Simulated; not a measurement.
Species: No73+. Configuration: [Ar] 3d10 4s1. All-electron calculation, scalar-relativistic Kohn-Sham, exchange-only LDA, spin-polarised, spherical densities, point nucleus; open shells are filled with parallel spins first (spin-orbit coupling, left out, can overturn this in heavy ions). Program: a radial shooting solver on a logarithmic mesh with Libxc functionals.

Unscreened Slater integrals over Kohn-Sham orbitals (cm^-1). They are taken over the spin-up orbitals.

\begin{tabular}{lr}
integral & value \\ \hline
F0(4s,4s) & 809770 \\
F0(4s,3d) & 1003800 \\
G2(4s,3d) & 104740 \\
F0(4s,3p) & 986580 \\
G1(4s,3p) & 107120 \\
F0(4s,3s) & 995710 \\
G0(4s,3s) & 81274 \\
F0(3d,3d) & 1687000 \\
F2(3d,3d) & 867260 \\
F4(3d,3d) & 559870 \\
F0(3d,3p) & 1583100 \\
F2(3d,3p) & 760680 \\
G1(3d,3p) & 826500 \\
G3(3d,3p) & 549040 \\
F0(3d,3s) & 1625100 \\
G2(3d,3s) & 700560 \\
F0(3p,3p) & 1525600 \\
F2(3p,3p) & 757530 \\
F0(3p,3s) & 1557300 \\
G1(3p,3s) & 1014000 \\
F0(3s,3s) & 1594800 \\
\end{tabular}

Timing: the calculation behind this took 0.17 s (wall time) on one thread (processor not recorded).
